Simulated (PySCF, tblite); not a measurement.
Isomers of C6H10NOP, one GFN2-xTB conformer each. Single-point energies are computed at PBE0/pcSseg-1 (PySCF, gas phase, no added dispersion term), electronic only.

Question: Rank them by PBE0/pcSseg-1 energy, lowest first (kcal/mol).
A. `[CH:1]#[C:2][P@:3]([CH3:4])(=[NH:5])[CH2:6][C:7]([CH3:8])=[O:9]` with C2–P3–C6–C7 -175°, P3–C6–C7–C8 -93°
B. `[CH3:1]/[CH:2]=[CH:3]\[P@H:4](=[O:5])[CH2:6][CH2:7][C:8]#[N:9]` with C2–C3–P4–O5 -167°, C3–P4–C6–C7 180°, P4–C6–C7–C8 69°
C. `[CH2:1]=[CH:2][CH2:3][P:4]([CH2:5][OH:6])[CH2:7][C:8]#[N:9]` with C1–C2–C3–P4 -113°, C2–C3–P4–C5 175°, C3–P4–C5–O6 74°, P4–C5–O6–H 68°, C3–P4–C7–C8 169°
D. `Cc1ocpc1N(C)C`
E. `[CH3:1][P:2]([CH3:3])(=[O:4])[n:5]1[cH:6][cH:7][cH:8][cH:9]1` with C1–P2–N5–C6 125°

Answer: E (0.0), B (40.9), D (45.9), C (57.9), A (75.3).

As drawn, the lowest has an aromatic ring and a P=O bond, which the highest lacks; the highest has a C=O bond, a C≡C bond and an N–H bond, which the lowest lacks. GFN2-xTB itself gives, in the same order: 0.0, 52.7, 50.7, 98.2, 97.2. Both levels put the same isomer lowest; measured from each level's own lowest isomer, the values differ by up to 40.3 kcal/mol (C=CCP(CO)CC#N: 98.2 against 57.9).

Q: Which frontier levels, dipoles and rotational constants go with these structures?

A: 
```tsv
SMILES	HOMO (eV, PBE0/pcSseg-1)	LUMO (eV)	dipole (D)	A, B, C (MHz)
CP(C)(=O)n1cccc1	-6.44	0.48	3.72	2678, 1042, 953.8
C/C=C\[P@H](=O)CCC#N	-7.87	-0.93	5.39	1958, 916.2, 736.0
Cc1ocpc1N(C)C	-5.82	-0.62	1.73	1948, 1367, 871.8
C=CCP(CO)CC#N	-7.39	-0.26	3.30	1507, 1003, 647.6
C#C[P@](C)(=N)CC(C)=O	-6.88	-0.77	3.07	2479, 912.4, 857.1
```

Q: What happens when harmonic zero-point energies from GFN2-xTB frequencies are added?

A: 
| SMILES | ZPE (kcal/mol) | electronic (kcal/mol) | with ZPE (kcal/mol) |
| --- | --- | --- | --- |
| CP(C)(=O)n1cccc1 | 93.3 | 0.0 | 0.0 |
| C/C=C\[P@H](=O)CCC#N | 91.9 | 40.9 | 39.5 |
| Cc1ocpc1N(C)C | 94.9 | 45.9 | 47.5 |
| C=CCP(CO)CC#N | 91.5 | 57.9 | 56.1 |
| C#C[P@](C)(=N)CC(C)=O | 89.9 | 75.3 | 71.9 |

The zero-point energies span 5.0 kcal/mol. The order is unchanged.

Wall time of the runs with 19 atoms in the input, where recorded: PBE0/pcSseg-1 NMR shielding in PySCF (5 runs), 36 s to 1.9 min each. They ran on one thread of Arm Neoverse V1 or Arm Neoverse V2 (where recorded). Some hosts were shared with other jobs, which can slow a run.
